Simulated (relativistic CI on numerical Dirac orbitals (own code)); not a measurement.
What each ingredient does to the levels of Rf LX

Base calculation: Dirac-Coulomb-Breit CI, KLI orbitals optimised for each configuration, QED by a radiative potential, unscaled Slater integrals.

CI space (outside the closed core [Ar] 3d10): 4s2 4p6 4d9, 4s2 4p6 4d8 4f, 4s2 4p5 4d10, 4s2 4p5 4d9 4f, 4s 4p6 4d10, 4s 4p6 4d9 4f, 4s2 4p6 4d8 5s, 4s2 4p6 4d7 4f 5s, 4s2 4p6 4d8 5p, 4s2 4p6 4d8 5d, 4s2 4p5 4d9 5s. Double excitations out of closed p, d and f shells are left out; levels of such configurations are missing from the list, as are those of other unlisted configurations, and high levels can miss mixing partners.

The lowest level and the first level of each name with at least 55 % of one term (blank where a level has no safe partner in the second run):

```csv
Level,Base (eV),Shift (eV)
4s2 4p6 4d9 2D_5/2,0.000,0.000
4s2 4p6 4d9 2D_3/2,103.914,-0.203
4s2 4p6 4d8 4f 4I°_15/2,371.338,+0.148
4s2 4p6 4d8 4f 4H°_13/2,375.180,+0.148
4s2 4p5 4d10 2P°_3/2,413.092,+0.610
4s2 4p6 4d8 4f 4F°_3/2,437.053,+0.052
4s2 4p6 4d8 4f 4I°_11/2,444.674,+0.048
4s2 4p6 4d8 4f 2K°_13/2,448.416,+0.048
4s2 4p6 4d8 4f 2I°_11/2,462.508,+0.048
4s2 4p6 4d8 4f 4I°_13/2,475.228,-0.054
4s2 4p6 4d8 4f 2K°_15/2,479.363,-0.054
```

At this charge energies of transitions that change n are usually good to better than 1 %, and those within a shell (Δn = 0) to a few per cent.

(1) One thing was changed in a second run, which moved the levels as shown. Which?
A. Breit term removed
B. QED terms removed
C. configuration mixing switched off

Answers

(1) B. QED terms removed. QED shifts follow the density of s (and p1/2) electrons at the nucleus, so configurations move by their count of such electrons; where none moves, the smaller shifts of p3/2 electrons and of j = l + 1/2 against j = l − 1/2 set the pattern.

LS names give the leading component of a level, which can be under half, so a name can repeat, a term be missing and a line seem to break the LS rules.

Cost: of two timed runs behind this, the shorter needed 0.43 s of wall time and the longer 0.57 s, on one thread of Intel Xeon 6975P-C (Granite Rapids). The hosts were shared, so the times are rough.
